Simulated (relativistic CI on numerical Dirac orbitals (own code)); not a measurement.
Computed by Dirac-Coulomb-Breit CI, KLI orbitals optimised for each configuration, model QED (radiative potential, 1s self-energy scaled to tabulated hydrogen-like ionisation energies up to Z = 110 and extrapolated), unscaled Slater integrals (own radial code, finite nucleus).

The strongest absorption lines from the ground level of an ion, among the configurations computed and to levels below about 1470 eV (vacuum wavelength in nm, gf): 1.8916 (0.62), 1.9003 (5.3), 1.9097 (3), 1.9874 (3.5), 2.0680 (0.54), 2.4226 (2.7), 2.4257 (1.1), 2.4738 (1.3).

Problem. Which ion is it?
A. Lv⁶⁹⁺
B. Rf⁵⁷⁺
C. Lv⁶⁷⁺
D. Ds⁶³⁺

Solution. A. Lv⁶⁹⁺ has 47 electrons and the ground level 4s2 4p6 4d10 4f 2F°_5/2; the strongest line goes to 4s2 4p6 4d9 4f2 2F_5/2. The pattern of lines fixes the number of electrons, and along that sequence the line energies rise steadily with the charge (about as its square where n changes within one kind of shell, about linearly where n is kept but much faster in heavy ions where fine structure, which grows about as Z⁴, sets the gap, and irregularly where shells cross), which fixes Z. Configurations outside the model, such as inner-shell arrays, can give stronger lines. At this charge energies of transitions that change n are usually good to better than 1 %, and those within a shell (Δn = 0) to a few per cent.

LS names give the leading component of a level, which can be under half, so a name can repeat, a term be missing and a line seem to break the LS rules.

Timing: the calculation behind this needed 1.6 s of wall time on one thread (processor not recorded).
